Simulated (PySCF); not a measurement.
Geometries of 3 isomers of C5H5NS, from PBE0-D3(BJ)/def2-SVP geometry optimisation, gas phase in PySCF. One conformer each, no zero-point energy, no frequencies.

Question: Which is lowest in electronic energy at this level?
A.
```xyz
12
angstrom
N      2.197    0.853    0.069
C      1.982   -0.445   -0.186
C      0.731   -0.949   -0.251
C     -0.511   -1.085   -0.243
C     -1.857   -0.978   -0.182
C     -2.439    0.298    0.091
S     -1.674    1.735    0.359
H      3.129    1.238    0.121
H      1.387    1.454    0.213
H      2.872   -1.068   -0.336
H     -2.508   -1.843   -0.338
H     -3.540    0.291    0.122
```
B.
```xyz
12
angstrom
C     -2.170   -0.238    0.920
N     -1.236   -0.942    0.432
C     -0.008   -0.362    0.120
C      1.223   -1.066    0.307
C      2.310   -0.335   -0.083
S      1.852    1.195   -0.721
C      0.190    0.886   -0.437
H     -3.147   -0.701    1.112
H     -2.056    0.834    1.174
H      1.270   -2.071    0.727
H      3.361   -0.616   -0.041
H     -0.568    1.605   -0.743
```
C.
```xyz
12
angstrom
C     -2.133   -1.163    0.059
C     -1.360   -0.079   -0.085
C      0.037   -0.055   -0.472
C      0.843    1.054   -0.621
N      2.132    0.823   -0.988
C      2.344   -0.449   -1.130
S      0.978   -1.467   -0.825
H     -1.751   -2.174   -0.115
H     -3.179   -1.071    0.356
H     -1.789    0.912    0.100
H      0.497    2.077   -0.458
H      3.302   -0.884   -1.422
```

Answer: C. That is `C=CC1=CN=CS1`, 7.6 kcal/mol below the next.

| SMILES | atoms numbered as above | E (Eh) | relative (kcal/mol) | relative (kJ/mol) | dipole (D) |
| --- | --- | --- | --- | --- | --- |
| C=Cc1cncs1 | [CH2:1]=[CH:2][c:3]1[cH:4][n:5][cH:6][s:7]1 | -645.72847 | 0.0 | 0.0 | 1.51 |
| C=Nc1ccsc1 | [CH2:1]=[N:2][c:3]1[cH:4][cH:5][s:6][cH:7]1 | -645.71643 | 7.6 | 31.6 | 1.15 |
| NC=C=C=CC=S | [NH2:1][CH:2]=[C:3]=[C:4]=[CH:5][CH:6]=[S:7] | -645.65256 | 47.6 | 199.3 | 4.65 |

As drawn, the lowest has an aromatic ring, which the highest lacks; the highest has cumulated double bonds, an N–H bond and a C=S bond, which the lowest lacks.

Timing: 3 timed runs behind this (PBE0-D3(BJ)/def2-SVP geometry optimisation; inputs of 12 atoms) took 32 to 52 s of wall time each, on one thread of AMD EPYC 9R45 or Arm Neoverse V1 (where recorded). Some hosts were shared with other jobs.
